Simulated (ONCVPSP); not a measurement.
# Scattering properties, ONCV potential for neptunium

```json
{
  "Element": "Np (Z = 93)",
  "Generator": "ONCVPSP 4.0.1",
  "Type": "optimised norm-conserving Vanderbilt (ONCV)",
  "Functional": "PBEsol",
  "Relativity": "scalar-relativistic",
  "Frozen core": "[Xe] 4f14 5d10 6s2",
  "Valence charge": "13",
  "Reference configuration": "5f4 6p6 6d1 (charge +2)",
  "Partial waves": "s scattering state at 0.15 Ha: rc 3.25 bohr, ncon 4, nbas 9, qcut 1.9 1/bohr, 2 projectors, debl 0.7 Ha; 6p: rc 2.20 bohr, ncon 4, nbas 9, qcut 7.3 1/bohr, 2 projectors, debl 0.7 Ha; 6d: rc 2.95 bohr, ncon 4, nbas 9, qcut 2.8 1/bohr, 2 projectors, debl 0.9 Ha; 5f: rc 1.45 bohr, ncon 5, nbas 9, qcut 11.4 1/bohr, 2 projectors, debl 0.9 Ha",
  "Local potential": "polynomial inside 1.30 bohr (lpopt 5, dvloc0 0 Ha)",
  "Core correction": "polynomial model core, fcfact 0.4"
}
```

In the s channel the program set the typed energies aside and used 0.050, 0.750 Ha. In the p channel the program set the typed energies aside and used -1.370, 0.250 Ha.

The phase is arctan(r·R′/R) of the radial function R(r), unwrapped; energies in Ha, scanned from -3 to 5 Ha. A pole is an energy at which the radial function vanishes at the test radius. The pseudo phase is shifted by a multiple of π to meet the all-electron one at the reference energy, and phase errors are pseudo minus all-electron; the curves can meet again beyond the range given. Levels narrower than the energy grid can be missing from the lists of poles.

```csv
channel,radius (bohr),reference energy (Ha),"poles, all-electron","poles, pseudo",unbroken range about the reference energy with phases within 0.05 rad,phase error 1 Ha above the reference energy (rad)
s,3.30,0.05,"-2.32, 0.27, 3.49","0.27, 3.19",-0.4 to 3.5,+0.000
p,2.24,-1.37,-0.66,-0.66,below 0.9,-0.000
d,3.00,-0.53,"-0.07, 2.97","-0.07, 3.01",below 4.2,+0.000
f,1.47,-0.64,0.85,0.85,the whole range,-0.000
```

Note: ghosts flagged at negative energy: s at -222.5 eV (a further GHOST(-) flag falls on a real empty level of the atom); GHOST(+) flagged for p at 23.8 eV, d at 412.7 eV. A true bound ghost makes a file unfit for plane-wave use.

Phases in the s channel:

```csv
E (Ha),all-electron,pseudo
-2.98,1.395,-1.742
-2.76,1.381,-1.754
-2.54,1.356,-1.767
-2.32,-1.562,-1.785
-2.10,-1.783,-1.807
-1.88,-1.820,-1.837
-1.66,-1.863,-1.879
-1.44,-1.928,-1.946
-1.22,-2.041,-2.069
-1.00,-2.294,-2.353
-0.78,-3.047,-3.190
-0.56,-4.057,-4.156
-0.34,-4.428,-4.420
-0.12,-4.580,-4.579
0.10,-4.665,-4.665
0.32,-4.726,-4.726
0.54,-4.780,-4.780
0.76,-4.837,-4.837
0.98,-4.915,-4.915
1.20,-5.052,-5.052
1.42,-5.426,-5.426
1.64,-6.670,-6.680
1.86,-7.394,-7.403
2.08,-7.598,-7.606
2.30,-7.689,-7.698
2.52,-7.742,-7.753
2.74,-7.777,-7.791
2.96,-7.804,-7.823
3.18,-7.827,-7.853
3.40,-7.846,-7.887
3.62,-7.864,-7.933
3.84,-7.883,-8.026
4.06,-7.902,-8.450
4.28,-7.925,-10.543
4.50,-7.954,-10.818
4.72,-7.995,-10.892
4.94,-8.063,-10.929
```

The phases are scanned on a grid, which can step over a narrow ghost, so a range of agreement may be shorter than given.

Cost: the ONCVPSP run behind this took 7.5 s on one thread (processor not recorded).
